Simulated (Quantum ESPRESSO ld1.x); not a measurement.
The numbers below are computed, except where a source is named.
Ionisation of the californium ion Cf+, [Rn] 5f10 7s1, to Cf2+, [Rn] 5f10, under several functionals. Scalar-relativistic Kohn-Sham, spin-unpolarised, spherical densities, point nucleus; ld1.x of Quantum ESPRESSO 7.5.

functional                                               E(Cf+) (hartree)  Exc (hartree)  IE (eV)  -e(HOMO) (eV)  <r> HOMO (bohr)  IE error (eV)
Slater X-alpha with alpha = 1                                  -33174.205       -761.697   13.569         10.653            3.357         +1.569
B86b exchange with PBE correlation                             -32947.463       -532.077   12.327          9.378            3.572         +0.327
Engel-Vosko exchange with Perdew-Wang LDA correlation          -32950.147       -534.868   12.765          9.454            3.698         +0.765
BLYP                                                           -32946.886       -531.460   12.467          9.423            3.571         +0.467
PW86 exchange with PBE correlation                             -32945.995       -530.576   12.446          9.521            3.559         +0.446
HCTH/120                                                       -32963.073       -548.373   12.374          9.358            3.609         +0.374
RPBE                                                           -32946.384       -531.028   12.253          9.195            3.614         +0.253
LDA (Slater exchange, Gunnarsson-Lundqvist correlation)        -32931.768       -516.617   12.766          9.841            3.513         +0.766
rPW86 exchange with PBE correlation                            -32949.679       -534.210   12.520          9.589            3.551         +0.520

NIST Atomic Spectra Database: 12.0 eV (semi-empirical). Closest: RPBE. The Delta-SCF values span 1.32 eV, the total energies 242.44 hartree. The highest occupied level is 7s. Spin polarisation and multiplet splitting are left out, so open shells lie too high by an amount that depends on their filling. Spin-orbit splitting is averaged out at the scalar-relativistic level.

Beside tabulated values, note that spin-unpolarised runs miss the spin-polarisation part of the exchange energy of open shells, and scalar-relativistic runs lack spin-orbit coupling.

Time and hardware: 18 timed runs behind this took 1.6 to 2.4 s of wall time each (median 2 s), on one thread (processor not recorded).
